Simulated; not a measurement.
Input:
A basis named .json is the Basis Set Exchange file of that set.

Input:
```yaml
crystal:
  periodic: [false, false, false]
  atoms:
    - {symbol: W, position_ang: [0.18774383, 0.02194714, 0.25092013]}
    - {symbol: O, position_ang: [1.39461519, -0.81431537, -0.57026527]}
    - {symbol: O, position_ang: [-0.69629403, -1.18117543, 1.02628591]}
    - {symbol: Cl, position_ang: [-1.14585957, 0.84351987, -1.30683853]}
basis:
  gaussian:
    orbitals: def2-QZVPP.json
hamiltonian:
  xc: pbe
total_charge: 1
magnetization: {spin_polarized: false}
correlation: {method: rpa, electrons: outside_noble_gas}
```

Question: Predict the final energy.

Answer: -676.84380 Eh (RPA@PBE/def2-QZVPP). The basis has 265 functions. The run takes very roughly 30 core-seconds.
